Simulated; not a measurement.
A made-up structure of C2H3BN, doublet:

C1  (-0.263, -2.242, 1.356)
C2  (-0.340, -1.310, 0.583)
B3  (0.488, 0.962, -0.160)
N4  (-0.380, -0.100, -0.354)
H5  (-1.048, -0.074, -1.124)
H6  (1.263, 0.991, 0.690)
H7  (0.493, 1.890, -0.838)
(Å)

It is relaxed with PBE-D4/def2-SVP and then PBE0-D4/def2-TZVP. Atoms count as bonded within 1.22 times the sum of their covalent radii (H–H: 0.88 Å). The end point is not checked to be a true minimum.

(1) Does its bonding change? (Judge from chemistry; the calculation decides.)

Results:

(1) By the calculation: No: no bond forms or breaks.

Where it ends: The first stage lowers the energy by 1.08 eV in 11 steps. It ends as C₂H₃BN ([BH2][NH][C][C]):
```xyz
7
angstrom
C -0.3236 -2.2307 1.2617
C -0.3411 -1.1992 0.5073
B 0.5277 0.9895 -0.1364
N -0.3431 -0.1401 -0.2760
H -1.0251 -0.1534 -1.0277
H 1.3157 0.9793 0.7511
H 0.4018 1.8709 -0.9269
```

Labels in which every atom is bracketed show which atoms are joined, not bond orders.

For scale, one of the runs: PBE0-D4/def2-TZVP relaxation, 142 basis functions, launched by `dft run in.yaml --threads 2 --pin off --events-out ev --progress --plain --max-ram 4352MiB`. Hardware: 2 CPU threads of an Arm Neoverse V1, shared host. Wall time about 50 s.
